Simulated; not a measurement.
B3LYP has the VWN-RPA correlation part, as in Gaussian. 

Z-matrix (Å, degrees):
```
N
Ga 1 1.8602
N 2 1.8599 1 119.80
Ga 3 1.8573 2 119.51 1 -179.75
N 4 1.8468 3 117.71 2 179.62
H 5 1.0246 4 117.92 3 -179.96
Ga 5 1.8463 6 117.12 4 -179.56
N 4 1.8470 5 124.43 6 -0.10
H 8 1.0247 4 117.80 5 0.07
Ga 8 1.8467 9 117.07 4 179.51
Ga 1 1.8602 2 120.05 3 179.45
N 11 1.8599 1 119.79 2 -179.51
Ga 12 1.8574 11 119.51 1 179.90
N 13 1.8468 12 117.71 11 179.95
H 14 1.0246 13 117.92 12 -179.69
Ga 14 1.8463 15 117.12 13 -179.96
N 13 1.8470 14 124.43 15 0.27
H 17 1.0247 13 117.80 14 0.04
Ga 17 1.8468 18 117.07 13 179.94
Ga 12 1.8611 13 119.89 14 -0.31
N 20 1.8609 12 119.35 13 -179.93
Ga 21 1.8586 20 119.48 12 179.66
N 22 1.8446 21 118.20 20 -179.85
H 23 1.0238 22 118.44 21 -179.98
Ga 23 1.8446 24 118.44 22 179.29
N 25 1.8473 23 123.94 24 -0.16
H 26 1.0246 25 117.74 23 0.05
Ga 26 1.8457 27 117.18 25 179.41
N 22 1.8473 23 123.94 24 0.22
H 29 1.0246 22 117.74 23 0.18
Ga 29 1.8457 30 117.18 22 -179.67
N 25 1.8586 23 118.20 24 -179.95
Ga 32 1.8609 25 119.48 23 179.66
Ga 1 1.8621 2 119.97 3 0.12
N 16 1.8626 14 116.05 15 -179.91
N 7 1.8626 5 116.05 6 179.99
N 19 1.8634 17 115.71 18 179.95
Ga 37 1.8627 19 117.87 17 -179.59
N 38 1.8627 37 118.86 19 179.80
H 19 1.5691 17 121.85 18 -0.05
H 10 1.5691 8 121.85 9 0.01
H 28 1.5696 26 121.92 27 0.03
H 31 1.5697 29 121.92 30 0.03
H 7 1.5697 5 121.84 6 0.01
H 16 1.5697 14 121.84 15 0.13
H 38 1.5719 39 120.57 10 0.13
```
Charge 0, spin multiplicity 1.

Problem. Predict the HOMO–LUMO gap, HOMO, total energy, dipole moment and LUMO from the program with B3LYP-D3(BJ)/def2-SVP // PBE-D3(BJ)/def2-SVP.

Solution. 
- HOMO–LUMO gap: 4.87 eV
- HOMO: -6.21 eV
- total energy: -31679.3491 Ha
- dipole moment: 1.06 D
- LUMO: -1.35 eV
